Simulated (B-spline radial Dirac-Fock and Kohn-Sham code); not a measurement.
## Magnetic form factor of the 5f shell of Bk¹⁴⁺

System: berkelium as Bk¹⁴⁺, configuration 1s2 2s2 2p6 3s2 3p6 3d10 4s2 4p6 4d10 4f14 5s2 5p6 5d10 5f2 6s2 6p1.

Input of the calculation (task.json; shells as n, l, electrons):

```json
{"items": [{
  "Z": 97,
  "q": 14,
  "cfg": [[1, 0, 2], [2, 0, 2], [2, 1, 6], [3, 0, 2], [3, 1, 6], [3, 2, 10], [4, 0, 2], [4, 1, 6], [4, 2, 10], [4, 3, 14], [5, 0, 2], [5, 1, 6], [5, 2, 10], [5, 3, 2], [6, 0, 2], [6, 1, 1]],
  "A": 247,
  "rrms": 5.8153,
  "do": ["scatter"],
  "s": [0.0, 0.05, 0.1, 0.15, 0.2, 0.25, 0.3, 0.35, 0.4, 0.45, 0.5, 0.6, 0.7, 0.8, 0.9, 1.0, 1.1, 1.2, 1.4, 1.6, 1.8, 2.0, 2.5, 3.0, 3.5, 4.0, 5.0, 6.0],
  "pz": [0, 0.1, 0.2, 0.3, 0.4, 0.5, 0.6, 0.8, 1.0, 1.2, 1.4, 1.6, 1.8, 2.0, 2.5, 3.0, 4.0, 5.0, 7.0, 10.0, 15.0, 20.0, 30.0, 40.0, 60.0, 100.0],
  "hv_scatter": [2000, 8047.8, 10000, 17479.3, 20000, 100000, 200000, 500000]
}]}
```

Launch: `python xray_run.py task.json out`

Level of theory: Dirac-Fock densities; a radial finite-basis atomic code. ⟨j_K⟩ is the integral of the 5f radial density with the spherical Bessel function j_K(4πsr), s = sin θ/λ.

```csv
s (Å⁻¹),⟨j0⟩,⟨j2⟩,⟨j4⟩,⟨j6⟩
0,1.0000,0.0000,0.0000,0.0000
0.05,0.9827,0.0069,0.0000,0.0000
0.1,0.9324,0.0267,0.0003,0.0000
0.15,0.8538,0.0567,0.0013,0.0000
0.2,0.7538,0.0932,0.0038,0.0001
0.25,0.6404,0.1317,0.0086,0.0003
0.3,0.5223,0.1680,0.0160,0.0009
0.35,0.4070,0.1984,0.0261,0.0020
0.4,0.3009,0.2204,0.0387,0.0039
0.45,0.2083,0.2328,0.0531,0.0068
0.5,0.1316,0.2352,0.0682,0.0108
0.6,0.0275,0.2147,0.0966,0.0221
0.7,-0.0200,0.1720,0.1168,0.0368
0.8,-0.0290,0.1219,0.1249,0.0522
0.9,-0.0177,0.0758,0.1213,0.0656
1,0.0005,0.0396,0.1086,0.0750
1.1,0.0176,0.0149,0.0906,0.0793
1.2,0.0301,0.0006,0.0710,0.0788
1.4,0.0393,-0.0065,0.0357,0.0669
1.6,0.0339,0.0004,0.0124,0.0484
```

Radial moments of the shell: ⟨r²⟩ = 0.9460, ⟨r⁴⟩ = 1.360, ⟨r⁶⟩ = 2.746 in powers of bohr.
